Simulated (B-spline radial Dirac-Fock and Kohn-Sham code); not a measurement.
# Mt⁷⁺: non-radiative channels of the N5 vacancy

System: Mt⁷⁺, configuration [Rn] 5f14 6d2 (predicted ground configuration).

Level of theory: a relativistic independent-particle model: LDA orbitals of the hole state, radiative multipoles to third order, Auger rates from the Coulomb interaction with a continuum orbital, Dirac-Fock energies; a radial atomic solver. Kinetic energies are configuration averages from the vacuum level; the two-hole energies are estimated from single-hole states.

```csv
transition,kinetic energy (eV),width (meV),share (%)
N5-N6O4,92.72,65.4,1.1
N5-N6O5,118.5,813,13.2
N5-N7O4,122.1,987,16.1
N5-N7O5,148.5,1630,26.5
N5-N7P1,276.1,237,3.9
N5-N7P2,316.6,228,3.7
N5-O1O5,331.3,107,1.7
N5-N7O6,334.3,173,2.8
N5-N7O7,339.9,244,4.0
N5-N7P3,356.4,169,2.7
N5-O2O5,436.2,108,1.8
N5-O3O5,612.4,133,2.2
N5-O4O5,765.8,142,2.3
N5-O5O5,791.7,156,2.5
N5-O5O6,976.2,155,2.5
N5-O5O7,982.6,185,3.0
```

Coster-Kronig rates are the weakest part of this model and often come out 1.5 to 2.5 times too large. The listed channels hold 90 % of the non-radiative rate. Summed by principal shells, of 6.14 eV in all: NNO 64.5 %, NOO 20.8 %, NNP 12.6 %, NOP 2.1 %.

Values without a named source are computed, but for edge energies of neutral atoms, which are taken from tables.
